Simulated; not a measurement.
All-electron atom: Gd43+ in [Ar] 3d3.

Calculated with a radial shooting solver on a logarithmic mesh with Libxc functionals: scalar-relativistic Kohn-Sham, PBE, spin-unpolarised, spherical densities, point nucleus.

Energy parts (Ry):
total: -19487.7865
kinetic: 21129.0159
electron-nucleus: -43326.3912
Hartree: 3032.9138
exchange-correlation: -323.3250

Orbitals (lengths in bohr, moments of r in powers of bohr; r(max) is where P^2 peaks):
orbital,occ.,eigenvalue (Ry),r(max)
1s,2,-3864.684,0.01392
2s,2,-785.5744,0.07876
2p,6,-719.6641,0.06372
3s,2,-289.5378,0.2161
3p,6,-269.2528,0.2102
3d,3,-246.1862,0.1684
4s,0,-147.7500,0.4425
4p,0,-139.6394,0.4465

The highest occupied level is 3d at -3349.5 eV. Summed over all electrons, <r^2> = 0.6841 bohr^2, which gives a Langevin (diamagnetic) susceptibility term of -0.542 x 10^-6 cm^3/mol.

The run behind this needed 0.11 s of wall time on one thread (processor not recorded).
